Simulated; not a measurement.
The numbers below are computed, except where a source is named.
All-electron atom: Au74+ in [He] 2s1.5 2p1 3p0.5 (fractional occupations, a model configuration). Code: a radial shooting solver on a logarithmic mesh with Libxc functionals. Model: Dirac Kohn-Sham, B86b exchange with PBE correlation, spin-unpolarised, spherical densities, point nucleus; open shells fill j = l - 1/2 first.

Radial electron density D(r) = 4 pi r^2 rho(r):

```
   r/bohr * D(r) (the largest magnitude, 103, reaches the edge; | marks zero)
 0.000973 |    *
  0.00108 |     *
 0.001208 |      *
  0.00134 |       *
 0.001487 |        *
 0.001663 |          *
 0.001845 |            *
 0.002048 |              *
 0.002272 |                *
 0.002541 |                  *
  0.00282 |                     *
 0.003129 |                        *
   0.0035 |                           *
 0.003883 |                              *
 0.004309 |                                 *
 0.004781 |                                     *
 0.005348 |                                        *
 0.005934 |                                            *
 0.006584 |                                               *
 0.007364 |                                                  *
 0.008171 |                                                    *
 0.009067 |                                                     *
  0.01006 |                                                      *
  0.01125 |                                                      *
  0.01249 |                                                    *
  0.01385 |                                                  *
   0.0155 |                                               *
   0.0172 |                                           *
  0.01908 |                                      *
  0.02117 |                                  *
  0.02368 |                             *
  0.02628 |                          *
  0.02916 |                       *
  0.03261 |                     *
  0.03618 |                    *
  0.04015 |                    *
  0.04455 |                    *
  0.04983 |                     *
  0.05529 |                    *
  0.06135 |                   *
  0.06862 |                *
  0.07614 |              *
  0.08449 |           *
  0.09375 |        *
   0.1049 |      *
   0.1164 |    *
   0.1291 |   *
   0.1444 |  *
   0.1602 | *
   0.1778 | *
   0.1973 |*
   0.2207 |*
   0.2448 *
   0.2717 *
   0.3039 *
   0.3372 *
   0.3741 *
   0.4151 *
   0.4643 *
```

D(r) has 2 maxima, at r = 0.0103, 0.0479 bohr, and minima at 0.0392 bohr, inside which lie 2.47 electrons.

Cost: the run behind this needed 0.07 s (wall time) on one thread (processor not recorded).
